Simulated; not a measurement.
`CO[CH](C)[AlH2]` + `[OH][GaH2]` → `[AlH2][O][GaH2]` + `CCOC` at 298.15 K and 1 bar (ligand exchange at the Al–C bond).

Calculated with an electronic-structure code (gas phase, PBE0-D4/def2-TZVP geometries, no zero-point term in ΔE). CBS: MP2 limit from def2 TZ/QZ plus the TZ coupled-cluster correction, frozen cores. For Ga outer-core shells are correlated without core-valence functions, which leaves a few kJ/mol of doubt a bond. Scalar relativity is left out up to krypton. Each species was taken in one conformer, which may not be the lowest.

```json
{"species": "`CO[CH](C)[AlH2]`", "CCSD(T)/CBS energy (Eh)": "-436.71402", "H − E (kJ/mol)": "312.6", "S (J/(mol·K))": "362.1"}
{"species": "`[OH][GaH2]`", "CCSD(T)/CBS energy (Eh)": "-2000.92981", "H − E (kJ/mol)": "82.7", "S (J/(mol·K))": "263.1"}
{"species": "`[AlH2][O][GaH2]`", "CCSD(T)/CBS energy (Eh)": "-2243.58748", "H − E (kJ/mol)": "99.5", "S (J/(mol·K))": "328.0"}
{"species": "`CCOC`", "CCSD(T)/CBS energy (Eh)": "-194.12862", "H − E (kJ/mol)": "301.2", "S (J/(mol·K))": "301.7"}
```

H − E and S are ideal-gas, rigid-rotor, harmonic terms from PBE0-D4/def2-TZVP, for one conformer and one mirror image of each species. 1 Eh = 2625.50 kJ/mol, R = 8.31446 J/(mol·K).

Problem. By hand: ΔE, ΔH, ΔS and ΔG.

Solution. ΔE = (-2243.58748) + (-194.12862) − (-436.71402) − (-2000.92981) = -0.07227 Eh = -189.7 kJ/mol. Δ(H − E) = 99.5 + 301.2 − 312.6 − 82.7 = 5.4, so ΔH = -184.3 kJ/mol. ΔS = 328.0 + 301.7 − 362.1 − 263.1 = 4.5 J/(mol·K). ΔG = -184.3 − 298.15 × (4.5)/1000 = -185.6 kJ/mol.

Problem. By hand: the equilibrium constant, and the temperature at which ΔG would vanish if ΔH and ΔS stayed fixed.

Solution. log₁₀ K = −ΔG/(RT ln 10) = 32.5. ΔH and −TΔS have one sign here, so there is no such temperature. One of them is within its doubt of zero, so this could turn.

The number of gas molecules stays the same, so ΔS is small and ΔH decides. A doubt of 5 kJ/mol in ΔE shifts log₁₀ K by 0.9 here. Other conformers and mirror images would add mixing entropy, several J/(mol·K) or more a flexible species. These are equilibria of isolated gas molecules and say nothing of rates. Largest T1 diagnostic: 0.015 (customary marks: 0.02 for closed shells, 0.045 for open ones).

Wall times of runs on species here (5 to 14 atoms): PBE0-D4/def2-TZVP relaxation (4 runs), 13 to 31 s each; PBE0-D4/def2-TZVP vibrational analysis (4 runs), 65 s to 5.2 min each. They ran on 2 to 4 threads of Arm Neoverse V2 or Intel Xeon Platinum 8581C (where recorded). Some hosts were shared, so the times are rough. The program was a development build.
